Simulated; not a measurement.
Problem. The mean radii <r> (bohr) of the occupied orbitals of an atom or ion are listed with their occupations. All-electron calculation, Dirac Kohn-Sham, PBE, spin-unpolarised, spherical densities, point nucleus. Program: a radial shooting solver on a logarithmic mesh with Libxc functionals.

| orbital | occ. | <r> |
|---|---|---|
| 1s1/2 | 2 | 0.01257 |
| 2s1/2 | 2 | 0.05193 |
| 2p1/2 | 2 | 0.04175 |
| 2p3/2 | 4 | 0.05271 |
| 3s1/2 | 2 | 0.1356 |
| 3p1/2 | 2 | 0.1270 |
| 3p3/2 | 4 | 0.1467 |
| 3d3/2 | 4 | 0.1261 |
| 3d5/2 | 6 | 0.1317 |
| 4s1/2 | 2 | 0.2933 |
| 4p1/2 | 2 | 0.2909 |
| 4p3/2 | 4 | 0.3288 |
| 4d3/2 | 4 | 0.3234 |
| 4d5/2 | 6 | 0.3344 |
| 4f5/2 | 6 | 0.3189 |
| 4f7/2 | 8 | 0.3243 |
| 5s1/2 | 2 | 0.6011 |
| 5p1/2 | 2 | 0.6214 |
| 5p3/2 | 4 | 0.7011 |
| 5d3/2 | 4 | 0.7711 |
| 5d5/2 | 6 | 0.7983 |
| 6s1/2 | 2 | 1.300 |
| 6p1/2 | 2 | 1.431 |
| 6p3/2 | 4 | 1.650 |
| 5f5/2 | 6 | 1.110 |
| 5f7/2 | 1 | 1.137 |
| 7p1/2 | 1 | 3.386 |

Name the element and its charge. Open shells, if any, fill j = l - 1/2 first.

Solution. Z = 97, berkelium, charge +3: Bk3+ in [Rn] 5f7 7p1. The 1s radius gives Z: for a bare nucleus <r> = (2 gamma + 1)/(2Z) with gamma = sqrt(1 - (Z/c)^2), 0.01244 bohr for Z = 97, and screening makes it slightly larger (0.01257 here). The occupations add up to 94, and the charge is Z minus that.

Timing: the run behind this took 0.31 s on one thread (processor not recorded).
